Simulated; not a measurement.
Dispersion coefficients C6 (hartree bohr^6) between ground-configuration atoms and ions, from the Casimir-Polder integral (3/pi) of alpha_A(iw) alpha_B(iw). Method: scalar-relativistic Kohn-Sham, LDA (Slater exchange, Perdew-Wang correlation), spin-polarised, spherical densities, finite nucleus; open shells are filled with parallel spins first (spin-orbit coupling, left out, can overturn this in heavy ions); Fermi nuclear charge, rms radius of each element as measured or else 0.836 A^(1/3) + 0.57 fm; computed with a radial shooting solver on a logarithmic mesh with Libxc functionals. Response by self-consistent Sternheimer equations with the Hartree and adiabatic LDA kernel, the relativistic mass of each level held fixed and spin-orbit coupling left out. For heavy and open-shell atoms this level of theory can miss by tens of per cent.

| C6 | Ge3+ | Nd | Fr | Lr+ | Bh3+ | Si | Cf3+ | Lu+ | Md+ |
|---|---|---|---|---|---|---|---|---|---|
| Ge3+ | 13.65 |  |  |  |  |  |  |  |  |
| Nd | 163.0 | 3125 |  |  |  |  |  |  |  |
| Fr | 182.3 | 3729 | 4611 |  |  |  |  |  |  |
| Lr+ | 76.86 | 1105 | 1254 | 466.9 |  |  |  |  |  |
| Bh3+ | 31.51 | 336.4 | 375.3 | 169.2 | 75.20 |  |  |  |  |
| Si | 62.88 | 971.8 | 1104 | 396.0 | 134.3 | 343.2 |  |  |  |
| Cf3+ | 26.05 | 257.8 | 287.5 | 135.5 | 63.57 | 105.0 | 54.53 |  |  |
| Lu+ | 79.27 | 1237 | 1414 | 498.2 | 170.6 | 428.7 | 134.5 | 539.4 |  |
| Md+ | 67.62 | 987.3 | 1129 | 411.1 | 149.5 | 347.5 | 120.2 | 439.3 | 363.4 |

Static polarisabilities (bohr^3): Ge3+ ([Ar] 3d10 4s1) 5.645, Nd ([Xe] 4f4 6s2) 188.8, Fr ([Rn] 7s1) 288.0, Lr+ ([Rn] 5f14 7s2) 45.87, Bh3+ ([Rn] 5f14 6d4) 10.63, Si ([Ne] 3s2 3p2) 41.93, Cf3+ ([Rn] 5f9) 7.644, Lu+ ([Xe] 4f14 6s2) 55.40, Md+ ([Rn] 5f13 7s1) 43.35. The combination rule 2 Ca Cb / ((alpha_b/alpha_a) Ca + (alpha_a/alpha_b) Cb) gives 1348 for Lu+-Fr, against 1414 from the integral.

Cost: 9 timed runs behind this took 0.85 to 6.3 s of wall time each (median 3.8 s), on one thread (processor not recorded).
